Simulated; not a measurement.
Results of a calculation; reference values are marked as such.
Species: Bi+. Configuration: [Hg] 6p2 (the NIST ground configuration).

Code: a radial shooting solver on a logarithmic mesh with Libxc functionals. Model: scalar-relativistic Kohn-Sham, LDA (Slater exchange, Perdew-Wang correlation), spin-unpolarised, spherical densities, point nucleus.

Energy parts (hartree):
| part | energy |
|---|---|
| total | -21519.0118 |
| kinetic | 24412.0783 |
| electron-nucleus | -53785.1402 |
| Hartree | 8236.9560 |
| exchange-correlation | -382.9059 |

Orbitals (lengths in bohr, moments of r in powers of bohr; <r^-3> diverges for s and p1/2):
orbital,occ.,eigenvalue (hartree),<1/r>,<r^-3>
1s,2,-3330.456,103.3,-
2s,2,-598.6839,24.27,-
2p,6,-512.2583,21.22,31020
3s,2,-144.7309,8.988,-
3p,6,-120.0491,8.106,7228
3d,10,-95.25024,7.602,871.0
4s,2,-33.42341,3.879,-
4p,6,-25.33635,3.479,1793
4d,10,-16.10017,3.130,191.6
4f,14,-5.92244,2.745,39.38
5s,2,-6.10871,1.650,-
5p,6,-3.82762,1.413,346.5
5d,10,-1.29879,1.066,24.46
6s,2,-0.82507,0.6052,-
6p,2,-0.43043,0.4526,32.24

The highest occupied level is 6p at -11.713 eV. The density falls to 0.001 e/bohr^3 at r = 4.33 bohr. For comparison, the ionisation energy in NIST's Atomic Spectra Database is 16.703 eV (measured). In exact Kohn-Sham theory the highest level is minus the ionisation energy, but local and semilocal functionals leave it too shallow, through self-interaction and a potential that decays too fast; potentials with the right tail come closer. Summed over all electrons, <r^2> = 60.26 bohr^2, which gives a Langevin (diamagnetic) susceptibility term of -47.7 x 10^-6 cm^3/mol.

Beside tabulated values, note that spin-unpolarised runs miss the spin-polarisation part of the exchange energy of open shells, and scalar-relativistic runs lack spin-orbit coupling.

Timing: the calculation behind this needed 0.17 s of wall time on one thread (processor not recorded).
